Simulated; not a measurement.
Relaxations of different proposals for one formula. [B(OH)2]+. Multiplicity 1 throughout.

Level of theory: PBE/def2-TZVP, restricted.

```tsv
	start	first stationary point	final structure	point group	ΔE (kcal/mol)
A	bent 150	minimum	same bonds, bent, 172°	C2	0.0
B	bent 120	first-order saddle (C2h; linear; against the end: sorted bond angles differing by up to 8°)	same bonds, bent, 172°	C2	0.0
C	bent 90	minimum	same bonds, bent, 172°	C2	0.0
D	linear	first-order saddle (C2h; linear; against the end: sorted bond angles differing by up to 8°)	same bonds, bent, 172°	C2	0.0
```

A symmetric start tends to keep its symmetry and may stop on a saddle point; such points were followed down their imaginary modes. ΔE is the electronic energy of the final structure above the lowest one found. Bonds are judged by distance (1.2 times the sum of covalent radii, 1.32 for bridging hydrogen, 1.5 where pieces are held stiffly; atoms across a flat four-ring of two O, N, S or halogen bridges, and doubly bridged s-block atoms, are not joined). A few starts can't show that the lowest structure is among them.
A, C: The run left the plane of its flat start without a push: numerical noise or an electronic solution of lower symmetry broke it.
